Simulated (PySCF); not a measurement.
## Peak assignment

Geometry:
| atom | x (Å) | y (Å) | z (Å) |
| --- | --- | --- | --- |
| N1 | 2.101 | -2.701 | -0.744 |
| C2 | 2.162 | -1.632 | -0.337 |
| Si3 | 2.273 | 0.111 | 0.335 |
| C4 | 0.898 | 1.122 | -0.446 |
| C5 | -0.404 | 0.861 | -0.381 |
| C6 | -1.637 | 1.504 | -0.867 |
| C7 | -2.427 | 0.561 | -0.304 |
| C8 | -1.276 | -0.185 | 0.231 |
| C9 | -1.080 | -1.293 | 0.925 |
| F10 | -2.105 | -2.052 | 1.350 |
| H11 | 2.142 | -0.005 | 1.790 |
| H12 | 3.579 | 0.627 | -0.080 |
| H13 | 1.187 | 2.014 | -0.991 |
| H14 | -1.816 | 2.388 | -1.448 |
| H15 | -3.484 | 0.389 | -0.249 |
| H16 | -0.121 | -1.700 | 1.207 |

[PySCF 2.14.0 with density-fitted response routines: GFN2-xTB geometry; shielding tensors at PBE0/pcSseg-1 (GIAO); averaged over atoms made equivalent by symmetry, fast rotation or ring inversion; gas phase; non-relativistic; single conformer]

Shifts are taken against calculated references (same method and geometry level): TMS for 13C (σ = 186.93 ppm), 1H (σ = 31.72 ppm).

(1) Assign these signals to the numbered atoms. 13C{1H} NMR (computed): δ 168.2, 157.1, 150.7, 147.5, 131.2, 124.1, 99.3.

(2) Assign these signals to the numbered atoms. 1H NMR (400 MHz, computed): δ 7.82 (m, 1H), 7.30 (m, 1H), 6.79 (d, 1H), 5.19 (t, 1H), 4.69 (d, 2H).

## Answers

(1) 
| δ (ppm) | atoms | environment | reason |
| --- | --- | --- | --- |
| 168.2 | C5 | fully substituted alkene carbon | – |
| 157.1 | C7 | alkene CH | as expected for a trigonal carbon in a double bond |
| 150.7 | C6 | alkene CH | – |
| 147.5 | C9 | alkene CH | – |
| 131.2 | C8 | fully substituted alkene carbon | an sp2 carbon of a C=C bond |
| 124.1 | C2 | nitrile carbon | this is the usual window of a C≡N carbon, which has no attached hydrogen |
| 99.3 | C4 | alkene CH | – |

(2) 
```tsv
δ (ppm)	atoms	environment	reason
7.82	H15	hydrogen on an alkene CH	attached to an sp2 carbon and in the plane of the double bond
7.30	H16	hydrogen on an alkene CH	–
6.79	H14	hydrogen on an alkene CH	–
5.19	H13	hydrogen on an alkene CH	–
4.69	H11/H12	hydrogen on a silicon bonded to 2 C	–
```

Splittings by 19F in the carbon and heteronuclear signals aren't shown, as no couplings were computed. Shifts are as computed. Against solution values, carbons near 30 ppm lie about +3 ppm off and those near 130 ppm about +5 ppm. Of 1309 compounds with measured shifts, 239 miss one by over three times the rms of a fit or turn the order of signals round; such compounds aren't used in these exercises. Multiplicities follow the n + 1 count of equivalent neighbours, as no J values were calculated; m marks all less simple cases, F and P coupling included.

Time and hardware: the PBE0/pcSseg-1 NMR shielding run behind this (16 atoms in its input) took 86 s of wall time on one thread of Arm Neoverse N1, with a peak memory of 0.93 GiB. The host was shared with other jobs, which can slow a run.
